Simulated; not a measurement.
Consider the formal exchange of groups at the Si–Si bond: `FC1(F)C[SiH]1[SiH3]` + `O[SiH]1[SiH2][SiH2]1` → `O[Si]1([SiH3])[SiH2][SiH2]1` + `FC1(F)C[SiH2]1`.

Computed with an electronic-structure code on PBE0-D4/def2-TZVP structures; ΔE is electronic, products minus reactants. CBS: MP2 limit from def2 TZ/QZ plus the TZ coupled-cluster correction, frozen cores. Each species was taken in one conformer, which may not be the lowest.

```
                      species  CCSD(T)/CBS(def2) energy (Eh)
        `FC1(F)C[SiH]1[SiH3]`                     -857.39202
       `O[SiH]1[SiH2][SiH2]1`                     -946.01020
`O[Si]1([SiH3])[SiH2][SiH2]1`                    -1236.29709
             `FC1(F)C[SiH2]1`                     -567.10722
```

(1) Work out ΔE.

Largest T1 diagnostic among the species: 0.015.

## Answers

(1) ΔE = (-1236.29709) + (-567.10722) − (-857.39202) − (-946.01020) = -0.00209 Eh = -5.5 kJ/mol.

In def2-TZVPP, CCSD(T) changes the Hartree–Fock value by −6.4 kJ/mol (the triples alone add −1.4 kJ/mol) and MP2 changes it by −9.3 kJ/mol. The D4 term adds −5.0 kJ/mol with B3LYP and −2.7 kJ/mol with PBE0; it sums over pairs of atoms, weighted by their polarisabilities, and B3LYP, whose exchange is more repulsive, gets the larger term.

B3LYP here is the variant with VWN-RPA as its local correlation; programs differ in this.

Wall-clock times of runs on species here: CCSD(T)/def2-TZVPP single point (4 runs), 4.5 s to 8 min each. They ran on 2 to 4 threads of various AMD EPYC, Arm Neoverse and Intel Xeon processors, plus one NVIDIA H100 GPU for one of the runs. Shared hosts and GPUs; development build.
